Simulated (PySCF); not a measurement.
C4H9NO2.
SMILES: `CC(C)([N+]([O-])=O)C`

Torsions of this conformer, `[CH3:1][C:2]([CH3:3])([CH3:4])[N+:5](=[O:6])[O-:7]`: C1–C2–N5–O6 120°.

The closed-shell ground state was solved at several levels (PySCF, density fitting, gas phase, non-relativistic). Geometry: PBE0-D3(BJ)/def2-SVP; no solvent, vibrations or thermal averaging.

| level | basis functions | total energy (Eh) | HOMO (eV) | LUMO (eV) | gap (eV) | dipole (D) |
| --- | --- | --- | --- | --- | --- | --- |
| PBE0/def2-TZVP | 271 | -362.6969 | -8.47 | -1.52 | 6.95 | 3.72 |
| PBE0/aug-cc-pVDZ | 242 | -362.6082 | -8.48 | -1.61 | 6.87 | 3.78 |
| PBE0/pcSseg-0 | 81 | -361.6756 | -8.48 | -1.72 | 6.76 | 3.98 |
| PBE0/cc-pVDZ | 143 | -362.5800 | -8.17 | -1.22 | 6.95 | 3.53 |

(1) Estimate the row for PBE0/def2-SVP, a basis of 143 functions; the other rows only guide the guess.

(2) How much does the basis alone move the frontier levels among the 5 PBE0 rows (the withheld one included)?

(3) How far do the dipole and the HOMO energy spread over the levels?

Answers

(1) Total energy -362.2892 Eh, HOMO -8.31 eV, LUMO -1.37 eV, gap 6.94 eV, dipole 3.64 D.

(2) The HOMO by 0.31 eV and the LUMO by 0.50 eV. By rising basis size (HOMO, LUMO in eV): pcSseg-0 -8.48, -1.72; cc-pVDZ -8.17, -1.22; def2-SVP -8.31, -1.37; aug-cc-pVDZ -8.48, -1.61; def2-TZVP -8.47, -1.52.

(3) The dipole runs from 3.53 to 3.98 D (mean 3.73 D) and the HOMO from -8.48 to -8.17 eV.

Wall-clock times with 16 atoms in the input: PBE0/pcSseg-0 NMR shielding, 7.9 s; PBE0/def2-SVP NMR shielding, 15 s; PBE0/cc-pVDZ NMR shielding, 16 s; PBE0/aug-cc-pVDZ NMR shielding, 34 s; PBE0/def2-TZVP NMR shielding, 41 s. They ran on one thread of Arm Neoverse V1. Each time covers all that its run computed. The hosts were shared with other jobs.
